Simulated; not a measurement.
All-electron atom: C2+ in [He] 2s2 (the NIST ground configuration).

All-electron calculation, scalar-relativistic Kohn-Sham, BLYP, spin-unpolarised, spherical densities, finite nucleus; Fermi nuclear charge, rms radius 2.4702 fm. Program: a radial shooting solver on a logarithmic mesh with Libxc functionals.

Energy parts (eV):
part                     energy
total                  -994.066
kinetic                 992.560
electron-nucleus      -2194.284
Hartree                 327.886
exchange-correlation   -120.227

Orbitals (lengths in bohr, moments of r in powers of bohr; r(max) is where P^2 peaks):
| orbital | occ. | eigenvalue (eV) | <r^2> | r(max) |
|---|---|---|---|---|
| 1s | 2 | -309.2083 | 0.09880 | 0.1738 |
| 2s | 2 | -40.3008 | 2.191 | 1.120 |

The highest occupied level is 2s at -40.301 eV. The density falls to 0.001 e/bohr^3 at r = 2.80 bohr. Summed over all electrons, <r^2> = 4.580 bohr^2, which gives a Langevin (diamagnetic) susceptibility term of -3.63 x 10^-6 cm^3/mol. The electron density at the nucleus is 133.2 e/bohr^3 (large components only). For comparison, the ionisation energy in NIST's Atomic Spectra Database is 47.888 eV (measured). In exact Kohn-Sham theory the highest level is minus the ionisation energy, but local and semilocal functionals leave it too shallow, through self-interaction and a potential that decays too fast; potentials with the right tail come closer.

Empty levels of this run are not shown, since the potential may be unsettled where no density lies.

The calculation behind this took 0.04 s of wall time on one thread (processor not recorded).
